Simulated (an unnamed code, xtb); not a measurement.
One start relaxed at several levels (xtb for GFN2-xTB, else the unnamed code in def2-TZVP; the unnamed code runs restricted): Ge2H10Si2 (intended: SMILES [GeH3][SiH2][SiH2][GeH3]), torsions set: Ge1-Si2-Si3-Ge4 = 0 deg, H5-Ge1-Si2-Si3 = -60 deg, Si2-Si3-Ge4-H12 = 0 deg.

```xyz
14

Ge     1.4234    -0.3198    -1.4890
Si    -0.6851    -1.1467    -1.0235
Si    -1.4498    -0.1801     0.8364
Ge     0.1431     1.2987     1.6254
H      1.3439     1.2146    -1.6925
H      2.3699    -0.6408    -0.3044
H      1.9626    -0.9916    -2.7776
H     -0.6135    -2.6023    -0.8288
H     -1.5891    -0.8381    -2.1412
H     -1.7056    -1.2113     1.8527
H     -2.6937     0.5450     0.5392
H      1.3722     1.2770     0.6814
H     -0.4559     2.7274     1.6725
H      0.5778     0.8679     3.0493
```
Charge 0, spin multiplicity 1.

The start has about Cs symmetry, which a relaxation tends to keep; saddle points are then followed down their imaginary modes, and whether a run stops on one can hang on numerical noise. Bonds are judged by distance (1.2 times the sum of covalent radii, 1.32 for bridging hydrogen, 1.5 where pieces are held stiffly; atoms across a flat four-ring of two O, N, S or halogen bridges, and doubly bridged s-block atoms, are not joined).

```tsv
level	first stationary point	lowering from it (kcal/mol)	final structure	point group	Ge–Si bonds (Å)	Si–Si bonds (Å)	Ge–H bonds (Å)	lowest mode (cm⁻¹)	rough cost (core-s, shared machine)
GFN2-xTB	saddle of order 2, 38i, 23i cm⁻¹	0.3	same bonds	C2	2.341	2.328	1.501 to 1.502	12	-
PBE	saddle of order 2, 89i, 43i cm⁻¹	1.9	same bonds	C2	2.394	2.348	1.548 to 1.549	24	900
PBE0	___	___	same bonds	C2	___	___	___	22	2000
```

### Question
Estimate the withheld PBE0 entries.

### Answer

- PBE0, first stationary point: saddle of order 2, 93i, 44i cm⁻¹
- PBE0, lowering from it (kcal/mol): 2.0
- PBE0, Ge–Si bonds (Å): 2.383
- PBE0, Si–Si bonds (Å): 2.340
- PBE0, Ge–H bonds (Å): 1.538

PBE: Another start of this set ends 0.21 kcal/mol lower at this level (same bonds; that end against this one: another conformation, Ge–Si–Si–Ge torsions 180° against 62°; C2h).
PBE0: Another start of this set ends 0.18 kcal/mol lower at this level (same bonds; that end against this one: another conformation, Ge–Si–Si–Ge torsions 180° against 61°; C2h).
